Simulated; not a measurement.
Reaction (substitution at a C–O bond): `B[SiH](C)CO` + H–F → `B[SiH](C)CF` + H₂O

Gas-phase electronic energies from the program, PBE0-D4/def2-TZVP geometries. CCSD(T)/CBS is the MP2 limit (def2-TZVPP, def2-QZVPP) plus CCSD(T) − MP2 in def2-TZVPP, frozen cores. This one scheme is used for every species. Functionals use def2-TZVPP. B3LYP here is the variant with VWN-RPA as its local correlation; programs differ in this. HSE06 is defined as in plane-wave codes. Each species was taken in one conformer, which may not be the lowest.

```csv
level,ΔE (kJ/mol)
BLYP-D4,-8.2
B3LYP-D4,-8.0
HSE06-D4,-2.8
B3LYP,-12.4
```

Question: What does CCSD(T)/CBS give? (Best estimate.)

Answer: Computed: -2.3 kJ/mol. The listed levels differ from it by -5.9, -5.7, -0.5, -10.1 kJ/mol.

Largest T1 diagnostic among the species: 0.011.

The D4 term adds +4.4 kJ/mol with B3LYP and +2.4 kJ/mol with PBE0; it sums over pairs of atoms, weighted by their polarisabilities, and B3LYP, whose exchange is more repulsive, gets the larger term. In def2-TZVPP, CCSD(T) changes the Hartree–Fock value by +14.9 kJ/mol (the triples alone add +2.0 kJ/mol) and MP2 changes it by +19.1 kJ/mol. Leaving LDA and LC-ωPBE aside and taking each functional with its dispersion term where it has one, the values, not all of them listed here, spread over 8.4 kJ/mol, from CAM-B3LYP-D4 to revPBE-D4. LDA lies +7.6 kJ/mol from PBE without D4.

CCSD(T)/CBS has its own doubt, a few kJ/mol and more with outer-core shells, so smaller differences from it don't rank the levels.

Wall-clock times of runs on species here (2 to 14 atoms): revPBE-D4/def2-TZVPP single point (4 runs), 0.15 to 2.6 s each; CCSD(T)/def2-TZVPP single point (4 runs), 0.25 s to 4.1 min each. They ran on 2 to 4 threads of AMD EPYC 9B14 or Arm Neoverse V1 (where recorded). Some hosts were shared with other jobs. The program was a development build.
